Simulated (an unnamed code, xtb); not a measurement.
Ranking isomers of C3H8SSi

10 gas-phase structures of C3H8SSi, from a drawn sample of its isomers (lower ones may exist). Each was relaxed with GFN2-xTB; where two conformers were screened, the lower at r2SCAN-D4/def2-SVP is listed:

A. `C=CC[SiH2]S`, a singlet
B. `C[C@@H]1CS[SiH2]1`, a singlet
C. `C=C[SiH2]SC`, a singlet
D. `[SiH3]C[C@@H]1CS1`, a singlet
E. `S[SiH]1CCC1`, a singlet
F. `[SiH3]CCC=S`, a singlet
G. `S[SiH2]C1CC1`, a singlet
H. `C[SiH2][C@@H]1CS1`, a singlet
I. `C=C(C)S[SiH3]`, a singlet
J. `SC1C[SiH2]C1`, a singlet

Task: Make a reasoned guess at their ranking by r2SCAN-D4/def2-SVP single-point energy.

Result: Calculated order at r2SCAN-D4/def2-SVP: E (0.0), B (22.4), A (27.9), G (40.8), C (54.6), I (67.1), H (75.3), J (106.8), D (109.2), F (125.4) kJ/mol. Less than 1 kcal/mol parts J and D, so the order within that pair means little.

Energies above the lowest of each column, in kJ/mol; the last columns are at B3LYP-D3(BJ)/def2-SVP geometries and were run for some of them only (a dash: not run or not comparable):

```
structure  GFN2-xTB  HF/STO-3G  r2SCAN-D4/def2-SVP  B3LYP-D3(BJ)/def2-SVP  CCSD(T)/def2-SVP + ΔMP2/def2-TZVPP
        E      37.1        0.0                 0.0                    0.0                                 0.0
        B       0.0        2.7                22.4                   18.8                                22.1
        A      53.6      121.2                27.9                   14.4                                22.6
        G      33.7       95.5                40.8                   45.8                                52.5
        C      91.5      113.9                54.6                   41.9                                44.7
        I      31.3      130.4                67.1                   53.0                                   –
        H     110.6       91.2                75.3                      –                                   –
        J     110.7       89.2               106.8                      –                                   –
        D      84.6      128.2               109.2                      –                                   –
        F     122.6      185.8               125.4                      –                                   –
```

CCSD(T)/def2-SVP + ΔMP2/def2-TZVPP puts E lowest of those it was run on; GFN2-xTB picks B. CCSD(T)/def2-SVP + ΔMP2/def2-TZVPP orders those it was run on as E (0.0), B (22.1), A (22.6), C (44.7), G (52.5) kJ/mol. Less than 1 kcal/mol parts B and A, so the order within that pair means little. Flexible structures stand in one conformer each, not always the lowest. Frequencies (GFN2-xTB) were run for A, B, C, E, G alone. The ΔMP2 step shifts differences by up to 13.9 kJ/mol, which makes them less sure. ΔMP2 is the change of the MP2 energy from the smaller to the larger basis.

Over these structures GFN2-xTB departs from r2SCAN-D4/def2-SVP by 23.3 kJ/mol on average once a common shift is removed. The r2SCAN-D4/def2-SVP energy: about 2.8 s on a shared host (unnamed code).

Hardware for the timed runs behind this: 2 threads of Arm Neoverse V1. The machines were shared with other jobs. The unnamed code was a development build.
